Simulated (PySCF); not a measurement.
# How methods differ on the ionisation energy of U⁵⁶⁺

U⁵⁶⁺ [Kr] (1S) → U⁵⁷⁺ [Ar] 3d10 4s2 4p5 (2P), as a difference of total energies. Calculation: PySCF 2.14, in an even-tempered Gaussian basis (17 s from 8.3 bohr⁻², ratio 2.5; 11 p from 11 bohr⁻², ratio 2.5; 8 d from 19 bohr⁻², ratio 2.5; 4 f from 54 bohr⁻², ratio 2.7; 4 g from 81 bohr⁻², ratio 2.7); the non-relativistic Hamiltonian (point nucleus). Correlated levels: outer shells: [Ne] frozen; virtual orbitals above 40 to 60 times the deepest correlated orbital energy dropped. The calculations carry no spin-orbit coupling.

```csv
method,ionisation energy (eV)
UHF,3528.7
LDA,3531.4
PBE,3530.7
PBE0,3530.7
r2SCAN,3531.2
BLYP,3530.7
revPBE,3530.6
MP2 (outer shells),3530.5
SCS-MP2 (outer shells),3530.1
```

A first-order spin-orbit estimate (lowest level to lowest level, LS coupling) adds -51.626 eV.

The gap to the reference is mostly relativistic.

For comparison: 3602 ± 5 eV (theoretical estimate listed by NIST; NIST Atomic Spectra Database, ionization energies).
